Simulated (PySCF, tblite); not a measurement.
Isomers of C6H8F (doublet state), one GFN2-xTB conformer each. Single-point energies are computed at B3LYP/pcH-1 (PySCF, gas phase, no added dispersion term), electronic only. GFN2-xTB treats the open shell by occupation alone, and not every SCF solution was tested for stability.

**Question.** Rank them by B3LYP/pcH-1 energy, lowest first (kJ/mol).
A. `[CH3:1][C:2]1=[C:3]([CH:4][F:5])[CH2:6][CH2:7]1` (doublet state) with C2–C3–C4–F5 0°
B. `C1(F)=C(C[CH]C1)C` [radical]
C. `C[C]1[C@@H](F)C12CC2` [radical]
D. `[CH2:1]=[C:2]1[CH2:3][CH2:4][C:5]([F:6])[CH2:7]1` (doublet state) with C1–C2–C3–C4 157°, C2–C3–C4–C5 24°, C3–C4–C5–F6 -167°, C4–C5–C7–C2 6°
E. `[H]/[C:1]=[C:2]1\[CH2:3][CH2:4][C@@H:5]([F:6])[CH2:7]1` (doublet state) with C1–C2–C3–C4 -161°, C2–C3–C4–C5 -34°, C3–C4–C5–F6 -81°, C4–C5–C7–C2 -25°

**Answer.** B (0.0), D (15.7), A (36.9), E (73.3), C (183.5).

As drawn, the highest has a three-membered ring and a quaternary carbon, which the lowest lacks. Neighbours under 21 kJ/mol apart (CC1=C(F)C[CH]C1 and C=C1CC[C](F)C1) can change places with a better method, another conformer or zero-point energy. GFN2-xTB itself gives, in the same order: 0.0, 10.2, 12.4, 68.3, 134.2. Both levels put the same isomer lowest; measured from each level's own lowest isomer, the values differ by up to 49.3 kJ/mol (C[C]1[C@@H](F)C12CC2: 134.2 against 183.5).

**Question.** What happens when harmonic zero-point energies from GFN2-xTB frequencies are added?

**Answer.** 
```json
{"SMILES": "CC1=C(F)C[CH]C1", "ZPE (kJ/mol)": "311.9", "electronic (kJ/mol)": "0.0", "with ZPE (kJ/mol)": "0.0"}
{"SMILES": "C=C1CC[C](F)C1", "ZPE (kJ/mol)": "316.1", "electronic (kJ/mol)": "15.7", "with ZPE (kJ/mol)": "20.0"}
{"SMILES": "CC1=C([CH]F)CC1", "ZPE (kJ/mol)": "313.6", "electronic (kJ/mol)": "36.9", "with ZPE (kJ/mol)": "38.7"}
{"SMILES": "[H]/[C]=C1\\CC[C@@H](F)C1", "ZPE (kJ/mol)": "317.2", "electronic (kJ/mol)": "73.3", "with ZPE (kJ/mol)": "78.6"}
{"SMILES": "C[C]1[C@@H](F)C12CC2", "ZPE (kJ/mol)": "312.5", "electronic (kJ/mol)": "183.5", "with ZPE (kJ/mol)": "184.1"}
```

The zero-point energies span 5.3 kJ/mol. The order is unchanged.

**Question.** As an exercise, what shares would exp(−E/RT) give at 1000 K from these electronic energies alone (no entropy, no degeneracies)?

**Answer.** RT = 8.314 kJ/mol: CC1=C(F)C[CH]C1 86.0 %, C=C1CC[C](F)C1 12.9 %, CC1=C([CH]F)CC1 1.0 %, [H]/[C]=C1\CC[C@@H](F)C1 under 0.1 %, C[C]1[C@@H](F)C12CC2 under 0.1 %.

Wall times with 15 atoms in the input: PySCF (5 runs), 28 to 95 s each. They ran on one thread of various AMD EPYC and Arm Neoverse processors. The times give a sense of scale. The hosts were shared with other jobs, which can slow a run.
